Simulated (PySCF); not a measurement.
## Peak assignment

Bonds (- single, = double, # triple, : aromatic): C1-O2, O2-Si3, Si3-O4, O4-C5, Si3-C6, C6-C7, C7-C8, C8-C9, C9-C6. C1 carries H10, H11, H12; Si3 carries H13; C5 carries H14, H15, H16; C6 carries H17; C7 carries H18, H19; C8 carries H20, H21; C9 carries H22, H23. H18, H20, H23 are cis to Si3 on the ring; H19, H21, H22 are trans to Si3 on the ring.

[PySCF: NMR shieldings at CAM-B3LYP/pcSseg-1/GIAO; structure optimised with PBE0-D3(BJ)/def2-SVP; in vacuum; a single conformation; non-relativistic; rapidly exchanging positions averaged]

References, each an isolated molecule treated in the same way: ¹³C and ¹H vs TMS.

(1) Assign these signals to the numbered atoms. ¹³C{¹H} NMR (computed): δ 51.1, 24.8, 22.5, 21.5.

(2) Assign these signals to the numbered atoms. ¹H NMR (300 MHz, computed): δ 4.50 (d, 1H), 3.61 (s, 6H), 2.16 (m, 2H), 2.09 (m, 1H), 1.75 (m, 1H), 1.57 (m, 2H), 1.50 (m, 1H).

Results:

(1) 
```tsv
δ (ppm)	atoms	environment	reason
51.1	C1/C5	methyl carbon bonded to O	the inductive effect lowers its shielding
24.8	C8	sp3 CH2 in a ring	aliphatic region, no heteroatom directly attached
22.5	C7/C9	sp3 CH2 in a ring	–
21.5	C6	sp3 CH bonded to Si	–
```

C7/C9 and C6 lie closer than the usual error of such a calculation, so a measured spectrum could show them in the other order.

(2) 
```tsv
δ (ppm)	atoms	environment	reason
4.50	H13	hydrogen on a silicon bonded to C, 2 O	–
3.61	H10/H11/H12/H14/H15/H16	hydrogen on a methyl carbon bonded to O	its carbon carries O, an electronegative neighbour
2.16	H18/H23	hydrogen on an sp3 CH2 in a ring	–
2.09	H21	hydrogen on an sp3 CH2 in a ring	–
1.75	H20	hydrogen on an sp3 CH2 in a ring	far from electronegative atoms and π systems
1.57	H19/H22	hydrogen on an sp3 CH2 in a ring	–
1.50	H17	hydrogen on an sp3 CH bonded to Si	–
```

H18/H23 and H21; H19/H22 and H17 lie closer than the usual error of such a calculation, so a measured spectrum could show them in the other order.

Shifts are as computed, not scaled to solution data. Of 1313 compounds with measured shifts, 239 miss one by over three times the rms of a fit or turn the order of signals round; such compounds aren't used in these exercises. Multiplicities follow the n + 1 count of equivalent neighbours, as no J values were calculated; m marks all less simple cases, F and P coupling included.

Time and hardware: the CAM-B3LYP/pcSseg-1 NMR shielding run behind this (23 atoms in its input) took 76 s on one thread of Arm Neoverse V1, with a peak memory of 1.3 GiB. The host was shared with other jobs.
